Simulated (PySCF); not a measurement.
Steps of a relaxation of Eu(MeCOO)3

Eu(MeCOO)3 (singlet in the valence; each metal's 4f electrons, 6 of them, lie in its core potential, out of spins and levels). PySCF 2.14.0, RKS r2SCAN, Eu lcecp-1-SVP with ECP52, O def2-SVP, C def2-SVP, H def2-SVP; non-relativistic Hamiltonian with scalar-relativistic core potentials where named; density fitting; no spin-orbit coupling. Origin of the start: displaced along the imaginary mode. Columns: position (Å) and force (eV/Å). Energies are counted from the last step; some of the 9 steps are shown. Forces carry noise of the integration grid, about 0.01 to 0.03 eV/Å.

Run from Python with OMP_NUM_THREADS=4. Where DIIS fails, smearing, a level shift and second-order steps follow.
It took 3.1 min on 4 threads of Arm Neoverse V2, on a shared host, from the converged density of the start.

```xyz
22
step 0  E = 0.119 eV
Eu    0.0000    0.0000    0.0063     0.00    0.00   -0.01
O     2.0950   -0.2500    1.0932     0.36    0.34   -1.49
O     2.0907    0.2408   -1.1101     0.39   -0.37    1.54
C     2.7329   -0.0080   -0.0114    -0.81    0.02   -0.05
C     4.2319    0.0049   -0.0001    -0.08    0.01    0.05
H     4.6353    0.0122   -1.0193     0.00    0.00   -0.01
H     4.5656    0.9101    0.5331    -0.01    0.00   -0.02
H     4.6063   -0.8560    0.5724    -0.01    0.00   -0.02
O    -0.8310    1.9393    1.0932    -0.48    0.15   -1.48
O    -1.2539    1.6902   -1.1101     0.12    0.53    1.53
C    -1.3596    2.3707   -0.0114     0.39   -0.71   -0.05
C    -2.1202    3.6625   -0.0001     0.03   -0.07    0.05
H    -2.3282    4.0082   -1.0193     0.00    0.00   -0.01
H    -3.0710    3.4989    0.5331     0.01    0.00   -0.02
H    -1.5618    4.4171    0.5724     0.00   -0.01   -0.02
O    -1.2640   -1.6893    1.0932     0.12   -0.49   -1.48
O    -0.8368   -1.9310   -1.1101    -0.51   -0.16    1.52
C    -1.3733   -2.3628   -0.0114     0.42    0.70   -0.05
C    -2.1117   -3.6674   -0.0001     0.05    0.06    0.05
H    -2.3070   -4.0204   -1.0193     0.00    0.00   -0.01
H    -1.4947   -4.4090    0.5331     0.00    0.01   -0.02
H    -3.0444   -3.5612    0.5724     0.01    0.01   -0.02
```

```xyz
22
step 3  E = 0.003 eV
Eu    0.0000    0.0000    0.0050     0.00    0.00    0.00
O     2.0940   -0.2392    1.0681     0.00    0.02   -0.02
O     2.0915    0.2245   -1.0858     0.00   -0.02    0.02
C     2.7333   -0.0090   -0.0115    -0.02    0.00    0.00
C     4.2321    0.0059    0.0016    -0.01    0.00    0.00
H     4.6357    0.0101   -1.0178     0.00    0.00    0.00
H     4.5657    0.9131    0.5302     0.00    0.00    0.00
H     4.6070   -0.8547    0.5733     0.00    0.00    0.00
O    -0.8398    1.9331    1.0681    -0.02   -0.01    0.00
O    -1.2402    1.6990   -1.0858     0.03    0.01    0.01
C    -1.3588    2.3716   -0.0115     0.01   -0.01    0.00
C    -2.1211    3.6621    0.0016     0.00    0.00    0.00
H    -2.3266    4.0096   -1.0178     0.00    0.00    0.00
H    -3.0736    3.4975    0.5302     0.00    0.00    0.00
H    -1.5634    4.4171    0.5733     0.00    0.00    0.00
O    -1.2542   -1.6939    1.0681     0.03   -0.01   -0.01
O    -0.8513   -1.9236   -1.0858    -0.02    0.01    0.00
C    -1.3745   -2.3626   -0.0115     0.00    0.02    0.00
C    -2.1109   -3.6680    0.0016     0.01    0.00    0.00
H    -2.3091   -4.0197   -1.0178     0.00    0.00    0.00
H    -1.4921   -4.4106    0.5302     0.00    0.00    0.00
H    -3.0436   -3.5624    0.5733     0.00    0.00    0.00
```

```xyz
22
step 5  E = 0.001 eV
Eu    0.0000    0.0000    0.0007     0.00    0.00   -0.01
O     2.0869   -0.2116    1.0717     0.05    0.02    0.03
O     2.0879    0.1808   -1.0944     0.05    0.02   -0.01
C     2.7291   -0.0123   -0.0119    -0.02   -0.04   -0.02
C     4.2278    0.0077    0.0032     0.00    0.01    0.00
H     4.6322   -0.0026   -1.0160     0.00    0.00    0.00
H     4.5594    0.9223    0.5202     0.00    0.00    0.00
H     4.6047   -0.8442    0.5869    -0.01    0.00    0.00
O    -0.8602    1.9131    1.0717    -0.04    0.03    0.05
O    -1.2005    1.7178   -1.0944    -0.03    0.04   -0.01
C    -1.3539    2.3696   -0.0119     0.05    0.00   -0.02
C    -2.1206    3.6575    0.0032    -0.01    0.00    0.00
H    -2.3138    4.0129   -1.0160     0.00    0.00    0.01
H    -3.0785    3.4874    0.5201     0.00    0.00    0.00
H    -1.5713    4.4099    0.5869     0.00   -0.01    0.00
O    -1.2267   -1.7015    1.0717     0.00   -0.06    0.03
O    -0.8874   -1.8986   -1.0944    -0.01   -0.05   -0.03
C    -1.3752   -2.3573   -0.0119    -0.02    0.04   -0.01
C    -2.1072   -3.6653    0.0032     0.01   -0.01    0.00
H    -2.3183   -4.0103   -1.0160     0.00    0.00    0.01
H    -1.4810   -4.4097    0.5202     0.00    0.00    0.00
H    -3.0334   -3.5657    0.5869     0.01    0.00    0.00
```

Question: Where does the relaxation end?

Answer: It converges at step 8 in C3:
```xyz
22
step 8  E = 0
Eu    0.0000    0.0000   -0.0011
O     2.0893   -0.1922    1.0751
O     2.0909    0.1619   -1.0991
C     2.7302   -0.0139   -0.0128
C     4.2287    0.0076    0.0033
H     4.6347   -0.0118   -1.0149
H     4.5580    0.9268    0.5131
H     4.6049   -0.8387    0.5954
O    -0.8782    1.9055    1.0751
O    -1.1857    1.7298   -1.0991
C    -1.3531    2.3714   -0.0128
C    -2.1209    3.6584    0.0033
H    -2.3071    4.0197   -1.0149
H    -3.0817    3.4840    0.5131
H    -1.5761    4.4074    0.5954
O    -1.2111   -1.7133    1.0751
O    -0.9052   -1.8917   -1.0991
C    -1.3771   -2.3575   -0.0128
C    -2.1078   -3.6660    0.0033
H    -2.3276   -4.0078   -1.0149
H    -1.4764   -4.4108    0.5131
H    -3.0288   -3.5686    0.5954
```

Question: How did the contacts change?

Answer: 
```
        contact  start (Å)  end (Å)
 Eu1–O2 (MeCOO)      2.373    2.358
 Eu1–O9 (MeCOO)      2.373    2.358
Eu1–O16 (MeCOO)      2.373    2.358
```


No frequency check is given that shows the relaxed geometry to be a minimum. An lcecp potential fixes the number of 4f electrons, so in runs with it no electron can move into or out of that shell.
